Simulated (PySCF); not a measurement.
HClSi, triplet, at a GFN2-xTB geometry (the spin is typed, not shown lowest); CASSCF(4,5)/6-31G in PySCF.

A correct input:

Input for PySCF:
```python
from pyscf import gto, scf, mcscf
import numpy

mol = gto.Mole()
mol.atom = '''
    Si    0.867279   -0.235154    0.573267
    H     2.082289   -0.468994   -0.181047
    Cl   -0.836717    0.221244   -0.461452
'''
mol.basis = '6-31g'
mol.charge = 0
mol.spin = 2
mol.verbose = 3
mol.build()

mf = scf.ROHF(mol)
mf.kernel()
mc = mcscf.CASSCF(mf, 5, 4)
mc.fix_spin_(ss=2.0)
mc.kernel()
occ = numpy.linalg.eigvalsh(mc.fcisolver.make_rdm1(mc.ci, mc.ncas, mc.nelecas))[::-1]
ss = mc.fcisolver.spin_square(mc.ci, mc.ncas, mc.nelecas)[0]
print('natural occupations', occ.round(4), ' <S^2>', round(ss, 4))
```

It converges to -748.90269 Eh.

Edit:
```diff
 mf.kernel()
-mc = mcscf.CASSCF(mf, 5, 4)
+mc = mcscf.CASSCF(mf, 4, 5)
 mc.fix_spin_(ss=2.0)
```

### Question
What happens when this is run?

### Answer
The numbers of orbitals and electrons are swapped; PySCF takes orbitals first. The run stops with an error: `AssertionError`.

Edit:
```diff
 mf.kernel()
-mc = mcscf.CASSCF(mf, 5, 4)
+mc = mcscf.CASSCF(mf, 5, 5)
 mc.fix_spin_(ss=2.0)
```

### Question
What does the program do after this edit?

### Answer
The active electrons leave an odd number for the core. The run stops with an error: `AssertionError`.

Edit:
```diff
 mc.fix_spin_(ss=2.0)
+mc.max_cycle_macro = 1
 mc.kernel()
```

### Question
Predict the outcome of the edited job.

### Answer
max_cycle_macro is too small. The run doesn't converge: `natural occupations [1.9948e+00 1.0000e+00 9.9910e-01 4.8000e-03 1.2000e-03]  <S^2> 2.0`.
